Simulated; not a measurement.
H4Cl2Ga2, singlet, at a GFN2-xTB geometry (such geometries of metal compounds can be far from the true shape); B3LYP/def2-SVP run with an electronic-structure code.

Input for the program:
Input:
```yaml
crystal:
  periodic: [false, false, false]
  atoms:
    - {symbol: Ga, position_ang: [1.62823657, -0.00036329, -0.00619101]}
    - {symbol: Ga, position_ang: [-1.62823657, 0.00036329, 0.00619101]}
    - {symbol: Cl, position_ang: [0.00032830, 1.60113949, -0.00761274]}
    - {symbol: H, position_ang: [2.36593194, 0.00596088, 1.35574437]}
    - {symbol: H, position_ang: [2.35555095, -0.00701433, -1.37369677]}
    - {symbol: Cl, position_ang: [-0.00032830, -1.60113949, 0.00761274]}
    - {symbol: H, position_ang: [-2.35555095, 0.00701433, 1.37369677]}
    - {symbol: H, position_ang: [-2.36593194, -0.00596088, -1.35574437]}
basis:
  gaussian:
    orbitals: def2-SVP
hamiltonian:
  xc: b3lyp
```

It wrote (shortened):

```
Functional definition: B3LYP
1170 factors; integrals over basis functions are off by at most 1.1e-3 eV
mean field evaluation 1: about -129850.1386 eV, gradient 3.2e1 eV
mean field evaluation 2: about -129850.0583 eV, gradient 3.9e1 eV
mean field evaluation 4: about -129851.6797 eV, gradient 3.0e-1 eV
mean field evaluation 8: about -129851.7117 eV, gradient 2.8e-2 eV
mean field evaluation 16: about -129851.7117 eV, gradient 2.1e-5 eV
mean field -129851.71166747 eV, -4771.9623871282 hartree, gradient 2.1e-5 eV, S^2 0.000000; 0 other end points of the search recorded, 0 dependent functions left out
reference -129851.71194672 eV, -4771.9623973903 hartree; 50, 50 occupied and 70, 70 virtual orbitals, 1170 factors
Total energy: -129851.71194672 eV, -4771.9623973903 hartree
```
